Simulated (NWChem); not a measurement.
```
                    SMILES   formula       geometry optimised at
-  -----------------------  --------  --------------------------
A  [OH][Ge]([OH])([OH])[F]   GeH3O3F  B3LYP/6-31G* (spherical d)
B    O=[CH][GeH]([OH])[OH]   CH4GeO3         PBE-D3(BJ)/def2-SVP
C              OB(C(F)=C)O  C2H4BFO2               PBE0/def2-SVP
D             O([SiH3])C=O   CH4O2Si  B3LYP/6-31G* (spherical d)
```

Task: Rank by dipole moment, lowest first, as NWChem gives it at B3LYP/6-31G*. Flexible species stand in one conformer each, which need not be the lowest.

Result: C (0.56 D), D (1.46 D), A (1.73 D), B (2.29 D)
